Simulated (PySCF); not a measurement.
Intended: Cl$_{2}$Pb (SMILES [Cl][Pb][Cl]), singlet, geometry from GFN2-xTB (such geometries of metal compounds can be far from the true shape) (core potentials on Pb), B3LYP/def2-SVP (PySCF).

Here is a job for PySCF.
```python
from pyscf import gto, scf, dft

mol = gto.M(
    atom='''
Pb
Cl 1 2.481307
Cl 1 2.481307 2 100.788586
''',
    basis='def2-svp',
    ecp={'Pb': 'def2-svp'},
    verbose=4,
)

mf = dft.RKS(mol)
mf.xc = 'b3lyp'
mf.grids.level = 0
mf.kernel()
mf.analyze()
```

The log (banner, timings and long lists left out):

```
PySCF version 2.14.0

[INPUT] verbose = 4
[INPUT] num. atoms = 3
[INPUT] num. electrons = 56
[INPUT] charge = 0
[INPUT] spin (= nelec alpha-beta = 2S) = 0
[INPUT] symmetry False subgroup None
[INPUT] Mole.unit = angstrom
[INPUT] Symbol           X                Y                Z      unit          X                Y                Z       unit  Magmom
[...]
nuclear repulsion = 199.521146015847
number of shells = 26
number of NR pGTOs = 133
number of NR cGTOs = 62
basis = def2-svp
ecp = {'Pb': 'def2-svp'}

******** <class 'pyscf.dft.rks.RKS'> ********
method = RKS
initial guess = minao
damping factor = 0
level_shift factor = 0
DIIS = <class 'pyscf.scf.diis.CDIIS'>
diis_start_cycle = 1
diis_space = 8
diis_damp = 0
SCF conv_tol = 1e-09
SCF conv_tol_grad = None
SCF max_cycles = 50
direct_scf = True
direct_scf_tol = 1e-13
XC library pyscf.dft.libxc version 7.1.2
    S. Lehtola, C. Steigemann, M. J. T. Oliveira, and M. A. L. Marques,  SoftwareX 7, 1–5 (2018)
XC functionals = b3lyp
    P. J. Stephens, F. J. Devlin, C. F. Chabalowski, and M. J. Frisch,  J. Phys. Chem. 98, 11623 (1994)
radial grids:
    Treutler-Ahlrichs [JCP 102, 346 (1995); DOI:10.1063/1.469408] (M4) radial grids

becke partition: Becke, JCP 88, 2547 (1988); DOI:10.1063/1.454033
pruning grids: <function nwchem_prune>
grids dens level: 0
symmetrized grids: False
atomic radii adjust function: <function treutler_atomic_radii_adjust>
small_rho_cutoff = 0
Set gradient conv threshold to 3.16228e-05
Initial guess from minao.
tot grids = 6496
init E= -1089.21482055628
[...]
cycle= 1 E= -1111.63681848421  delta_E= -22.4  |g|= 2.15  |ddm|= 13.3
[...]
cycle= 2 E= -1111.26105321162  delta_E= 0.376  |g|= 2.75  |ddm|= 7.18
[...]
cycle= 3 E= -1113.0548471097  delta_E= -1.79  |g|= 0.297  |ddm|= 3.61
[...]
cycle= 4 E= -1113.08545741603  delta_E= -0.0306  |g|= 0.174  |ddm|= 0.806
[...]
cycle= 5 E= -1113.09644627046  delta_E= -0.011  |g|= 0.0195  |ddm|= 0.245
[...]
cycle= 6 E= -1113.09653607335  delta_E= -8.98e-05  |g|= 0.00501  |ddm|= 0.0367
[...]
cycle= 7 E= -1113.09654320535  delta_E= -7.13e-06  |g|= 0.000526  |ddm|= 0.00593
[...]
cycle= 8 E= -1113.09654329684  delta_E= -9.15e-08  |g|= 0.00026  |ddm|= 0.00124
[...]
cycle= 9 E= -1113.0965433187  delta_E= -2.19e-08  |g|= 6.65e-05  |ddm|= 0.000422
[...]
cycle= 10 E= -1113.09654332019  delta_E= -1.49e-09  |g|= 1.65e-05  |ddm|= 0.000101
[...]
cycle= 11 E= -1113.0965433203  delta_E= -1.15e-10  |g|= 1.69e-06  |ddm|= 3.02e-05
[...]
Extra cycle  E= -1113.0965433203  delta_E= -3.18e-12  |g|= 1.14e-06  |ddm|= 4.36e-06
converged SCF energy = -1113.0965433203
**** SCF Summaries ****
Total Energy =                       -1113.096543320304363
Nuclear Repulsion Energy =             199.521146015846796
One-electron Energy =                -2005.877699363509464
Two-electron Energy =                  693.260010027358362
Two-electron Coulomb Energy =          765.882684665235388
DFT Exchange-Correlation Energy =      -72.622674637876997
HOMO-LUMO gap [eV] =                     4.440435022820143
**** MO energy ****
[...]
Dipole moment(X, Y, Z, Debye): -2.69388, -0.00000, -3.25411
```

### Question
Why isn't this the intended calculation, and what should change?

### Answer
grids.level = 0 is too coarse. The run ends without an error, but with the wrong result: -1113.09654 Eh against -1113.18741 Eh for the correct input (57.02 kcal/mol). Signs: electrons on the grid 55.985 in place of 56.000. Mend: leave the default.
```diff
 mf.xc = 'b3lyp'
-mf.grids.level = 0
 mf.kernel()
```
